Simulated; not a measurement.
`C[SiH2][SbH][SH]` + `BO` → `BO[SiH2]C` + `[SH][SbH2]`  (cleavage of the Si–Sb bond)

Program: an electronic-structure code. Geometries: PBE0-D4/def2-TZVP. ΔE: electronic, gas phase. CBS: MP2 limit from def2 TZ/QZ plus the TZ coupled-cluster correction, frozen cores. This one scheme is used for every species. Functionals use def2-TZVPP. B3LYP here is the variant with VWN-RPA as its local correlation; programs differ in this. HSE06 is defined as in plane-wave codes. Elements past krypton have def2 core potentials. For Sb outer-core shells are correlated without core-valence functions, which leaves a few kJ/mol of doubt a bond. Each species was taken in one conformer, which may not be the lowest.

```
             level  ΔE (kJ/mol)  difference from CCSD(T)/CBS
            PBE-D4        -34.4                         17.1
           BLYP-D4        -50.3                          1.2
           PBE0-D4        -40.3                         11.2
        r2SCANh-D4        -53.1                         -1.6
          BHLYP-D4        -61.5                        -10.0
            B2PLYP        -61.4                         -9.9
              PBE0        -45.6                          5.9
             B3LYP        -63.6                        -12.1
           r2SCANh        -54.8                         -3.3
             HSE06        -45.1                          6.4
             BHLYP        -72.2                        -20.7
      MP2/def2-SVP        -44.4                          7.1
     CCSD/def2-SVP        -48.1                          3.4
     HF/def2-TZVPP        -84.6                        -33.1
CCSD(T)/def2-TZVPP        -56.6                         -5.1
SCS-MP2/def2-QZVPP        -59.5                         -8.0
       CCSD(T)/CBS        -51.5                            0
```

Largest T1 diagnostic among the species: 0.014.

Leaving LDA and LC-ωPBE aside and taking each functional with its dispersion term where it has one, the values, not all of them listed here, spread over 31.6 kJ/mol, from B97M-V to PBE-D4. From PBE to PBE0 (25 % exact exchange), in def2-TZVPP and without D4, ΔE moves by −5.7 kJ/mol.

CCSD(T)/CBS has its own doubt, a few kJ/mol and more with outer-core shells, so smaller differences from it don't rank the levels.

Wall-clock times of runs on species here (5 to 11 atoms): BLYP-D4/def2-TZVPP single point (4 runs), 0.65 to 1.8 s each; PBE0-D4/def2-TZVPP single point (4 runs), 0.65 to 2.3 s each; LC-wPBE/def2-TZVPP single point (3 runs), 1.3 to 2 s each; B97M-V/def2-TZVPP single point (4 runs), 2.5 to 5.5 s each; CCSD(T)/def2-TZVPP single point (4 runs), 2.5 to 98 s each; PBE0-D4/def2-TZVP vibrational analysis (4 runs), 13 s to 1.7 min each. They ran on 2 to 4 threads of various AMD EPYC, Arm Neoverse and Intel Xeon processors (where recorded). Some hosts were shared with other jobs. The program was a development build.
